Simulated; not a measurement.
The cluster B₂C₂. Charge 0, multiplicity 5. Geometry PBE0-D4/def2-TZVP; atoms count from 1.

Cartesian coordinates in Å:
```
B -0.2010 -0.8950 -0.7219
B -0.0323 0.5955 1.0035
C -0.6385 0.5125 -0.3803
C 0.8717 -0.2130 0.0988
```

At PBE0-D4/def2-TZVP a triplet of charge 0 lies 3.14 eV below the quintet, each at its own geometry. The structure comes from a short search, and lower isomers may exist.

(1) Estimate the Mulliken populations from the PBE0/def2-TZVP orbitals of the program.

(2) Where does the spin sit?

(3) And the Mayer bond orders between bonded heavy atoms (over 0.3)?

## Answers

(1) 
```tsv
atom	charge (e)	spin (α − β)
B1	0.02	0.96
B2	0.02	0.96
C3	-0.02	1.04
C4	-0.02	1.04
```
Mulliken values and Mayer orders depend strongly on the basis.

(2) Summed by element: B 1.91, C 2.09, of 4 unpaired in all. Largest on single atoms: C3 1.04, C4 1.04, B1 0.96.

(3) B1–C3 1.15 (1.51 Å); B1–C4 1.15 (1.51 Å); B2–C3 1.15 (1.51 Å); B2–C4 1.15 (1.51 Å); C3–C4 0.67 (1.74 Å).
